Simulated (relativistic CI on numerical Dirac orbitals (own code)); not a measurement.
**Level scheme of Pa24+**

Computed by Dirac-Coulomb-Breit CI, KLI orbitals optimised for each configuration, model QED, unscaled Slater integrals (own radial code, finite nucleus).

Configurations in the expansion (outside the closed core [Kr] 4d10): 4f14 5s2 5p5, 4f14 5s 5p6, 4f14 5s2 5p4 5d, 4f14 5s 5p5 5d, 4f14 5s2 5p4 5f, 4f13 5s2 5p6, 4f14 5s 5p5 5f, 4f14 5s2 5p4 5g, 4f14 5p6 5d, 4f14 5s2 5p4 6s, 4f14 5s 5p4 5d2, 4f14 5s 5p5 5g, 4f14 5s2 5p3 5d 5f, 4f14 5s2 5p4 6p, 4f13 5s2 5p5 5d, 4f14 5p6 5f, 4f14 5p6 6s, 4f14 5s 5p5 6s, 4f14 5s2 5p4 6d, 4f14 5s 5p4 5d 6s, 4f14 5s2 5p3 5f 6s, 4f14 5s 5p5 6p, 4f14 5s2 5p3 5d2, 4f14 5s2 5p2 5d3, 4f14 5s 5p3 5d3, 4f14 5s2 5p2 5d2 5f, 4f14 5s 5p3 5d2 5f, 4f14 5p5 5d2, 4f14 5p4 5d3, 4f14 5p4 5d2 5f, 4f13 5p6 5d2, 4f14 5s2 5p3 5d 6s, 4f14 5s2 5p2 5d2 6s, 4f14 5s 5p3 5d2 6s, 4f14 5s2 5p2 5d 5f 6s, 4f14 5s 5p3 5d 5f 6s, 4f14 5s2 5p3 6s2, 4f14 5s2 5p2 5d 6s2, 4f14 5s 5p3 5d 6s2, 4f14 5s2 5p2 5f 6s2, 4f14 5s 5p3 5f 6s2. Double excitations out of closed p, d and f shells are left out; levels of such configurations are missing from the list, as are those of other unlisted configurations, and high levels can miss mixing partners. These lack a partner that the ground configuration has and come out too high: 4f14 5s2 5p4 5g, 4f14 5s 5p5 5g, 4f14 5s2 5p4 6p, 4f13 5s2 5p5 5d, 4f14 5s2 5p4 6d.

The lowest level is 4f14 5s2 5p5 2P°_3/2, with 99 % of that term; Hund's rules for 4f14 5s2 5p5 give 2P° with J = 3/2, in agreement.

```csv
No.,Configuration,Term,J,E (cm⁻¹),%,Lifetime (s),jj configuration (%)
1,4f14 5s2 5p5,2P°,3/2,0,99,,5p3/2^3 (99)
2,4f14 5s2 5p5,2P°,1/2,487653,99,4.41e-07,5p1/2 5p3/2^4 (99)
3,5p4(3P) 5d,4D,3/2,765362,36,4.92e-10,5p3/2^2 5d3/2 (98)
4,5p4(3P) 5d,4D,5/2,776196,43,1.36e-09,5p3/2^2 5d3/2 (92)
5,5p4(3P) 5d,4P,1/2,776744,45,7.62e-11,5p3/2^2 5d3/2 (94)
6,5p4(3P) 5d,4F,7/2,789240,32,1.04e-02,5p3/2^2 5d3/2 (97)
7,5p4(1S) 5d,2D,3/2,829038,62,7.96e-09,5p3/2^2 5d3/2 (94)
8,5p4(3P) 5d,2F,7/2,855080,49,1.21e-04,5p3/2^2 5d5/2 (97)
9,5p4(3P) 5d,4F,9/2,860491,69,2.35e-04,5p3/2^2 5d5/2 (99)
10,5p4(3P) 5d,2P,1/2,863623,49,4.29e-11,5p3/2^2 5d5/2 (87)
11,5p4(1S) 5d,2D,5/2,923223,53,8.27e-09,5p3/2^2 5d5/2 (98)
12,5p4(3P) 5d,2D,3/2,946886,35,2.99e-12,5p3/2^2 5d5/2 (91)
13,5p4(3P) 5d,2D,5/2,963670,47,2.08e-12,5p3/2^2 5d5/2 (87)
14,4f14 5s 5p6,2S,1/2,1052781,74,2.20e-12,5s (74)
15,5p4(3P) 5d,4D,1/2,1228079,79,1.61e-10,5p1/2 5p3/2^3 5d3/2 (96)
16,5p4(3P) 5d,4D,3/2,1251033,35,7.58e-10,5p1/2 5p3/2^3 5d3/2 (93)
17,5p4(3P) 5d,4F,5/2,1271698,46,3.08e-11,5p1/2 5p3/2^3 5d3/2 (98)
18,5p4(1D) 5d,2G,7/2,1277502,59,8.25e-07,5p1/2 5p3/2^3 5d3/2 (98)
19,5p4(3P) 5d,4D,7/2,1329532,42,4.80e-07,5p1/2 5p3/2^3 5d5/2 (98)
20,5p4(1D) 5d,2P,3/2,1346520,52,4.98e-12,5p1/2 5p3/2^3 5d5/2 (83)
21,5p4(3P) 5d,2D,5/2,1355800,57,7.35e-13,5p1/2 5p3/2^3 5d3/2 (87)
22,5p4(1D) 5d,2S,1/2,1355970,41,5.64e-13,5p1/2 5p3/2^3 5d3/2 (84)
23,5p4(3P) 5d,2P,3/2,1357390,50,9.39e-13,5p1/2 5p3/2^3 5d3/2 (75)
24,5p4(3P) 5d,2F,5/2,1357911,47,1.12e-08,5p1/2 5p3/2^3 5d5/2 (98)
25,5p4(1D) 5d,2G,9/2,1359479,68,7.98e-07,5p1/2 5p3/2^3 5d5/2 (99)
26,5p4(1D) 5d,2D,5/2,1374727,51,1.14e-11,5p1/2 5p3/2^3 5d5/2 (91)
27,5p4(1D) 5d,2F,7/2,1393016,76,6.90e-07,5p1/2 5p3/2^3 5d5/2 (98)
28,5p4(3P) 5d,2D,3/2,1465609,68,1.56e-12,5p1/2 5p3/2^3 5d5/2 (84)
29,5p4(3P) 5d,2P,1/2,1494397,71,1.02e-12,5p1/2 5p3/2^3 5d5/2 (89)
30,5p3(2P°) 5d2(3F),4F°,3/2,1566074,29,7.58e-11,5p3/2 5d3/2^2 (96)
```

Energies count from the lowest computed level; ° marks odd parity; lifetimes are radiative, by E1, M1, E2, M2, E3 decay to levels of this space only. Percentages are summed over parent terms; the parents shown are those of the largest component, closed shells are left out there. Filled j subshells are mostly left out of the jj labels.

The mean weight of the leading LS term, summed over parents, in these 30 levels is 55 %, and that of the leading jj configuration (from the same eigenvectors) 92 %, so jj coupling describes them better and the LS labels are nominal.

At this charge energies of transitions that change n are usually good to better than 1 %, and those within a shell (Δn = 0) to a few per cent.

LS names give the leading component of a level, which can be under half, so a name can repeat, a term be missing and a line seem to break the LS rules.

Time and hardware: the run behind this needed 25 s (wall time) on one thread of AMD EPYC 7R43 (Zen 3). The host was shared, so the time is rough.
